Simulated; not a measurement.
Wavefunction ladder for `C=C(C)S[SiH3]`

```xyz
13

C     0.148   -1.726   -0.168
C    -0.313   -0.632    0.425
C     0.078   -0.184    1.793
S    -1.522    0.405   -0.400
Si   -0.133    1.478   -1.606
H     0.869   -2.362    0.336
H    -0.176   -2.019   -1.159
H     0.797   -0.874    2.240
H     0.519    0.816    1.760
H    -0.800   -0.121    2.441
H     0.474    0.603   -2.642
H    -0.895    2.574   -2.257
H     0.952    2.042   -0.761
```

Total charge 0; spin multiplicity 1. The structure was optimised at the PBE0-D4/def2-TZVP level. It is one conformer, not always the lowest. Frozen core, restricted reference, the Gaussian-basis code of the program. CBS rows extrapolate triple and quadruple zeta; past MP2 they add the triple-zeta difference.

| basis | HF (Eh) | MP2 corr. |
| --- | --- | --- |
| def2-TZVPP | -804.78975 | -0.80601 |
| def2-QZVPP | -804.81533 | -0.86293 |

**Question.** Estimate the CCSD correlation energy and the (T) correction in each basis where they were run (hartree).

**Answer.** 
```json
{"basis": "def2-TZVPP", "CCSD corr.": "-0.86608", "(T)": "-0.03902"}
{"basis": "CBS(def2)", "CCSD corr.": "-0.96516", "(T)": "as TZ"}
```

Wall times of runs on this molecule (13 atoms): PBE0-D4/def2-TZVPP single point, 4.5 s; MP2/def2-QZVPP single point, 46 s; PBE0-D4/def2-TZVP relaxation, 1.7 min. They ran on 4 threads of Arm Neoverse V1. The hosts were shared, so the times are rough. The program was a development build.
